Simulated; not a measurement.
`CBO[SiH2]F` + `CC[SiH](Cl)Cl` → `F[SiH2][SiH](Cl)Cl` + `CBOCC`  (redistribution)

Computed with an electronic-structure code on PBE0-D4/def2-TZVP structures; ΔE is electronic, products minus reactants. CBS: MP2 limit from def2 TZ/QZ plus the TZ coupled-cluster correction, frozen cores. Functionals use def2-TZVPP. Each species was taken in one conformer, which may not be the lowest.

```json
{"level": "ωB97X-V", "ΔE (kcal/mol)": "46.2"}
{"level": "B2PLYP", "ΔE (kcal/mol)": "47.8"}
{"level": "PBE0", "ΔE (kcal/mol)": "43.8"}
{"level": "MP2/def2-QZVPP", "ΔE (kcal/mol)": "52.0"}
```

(1) What does CCSD(T)/CBS give? (An estimate is asked.)

Largest T1 diagnostic among the species: 0.012.

Results:

(1) Computed: +48.6 kcal/mol. The listed levels differ from it by -2.4, -0.8, -4.8, 3.4 kcal/mol.

From PBE to PBE0 (25 % exact exchange), in def2-TZVPP and without D4, ΔE moves by +3.1 kcal/mol.

CCSD(T)/CBS has its own doubt, a few kJ/mol and more with outer-core shells, so smaller differences from it don't rank the levels.

Wall-clock times of runs on species here: PBE0-D4/def2-TZVP vibrational analysis (2 runs), 92 s to 5 min each. They ran on 4 threads of Intel Xeon at 2.6 GHz (where recorded). Some shared hosts; development build.
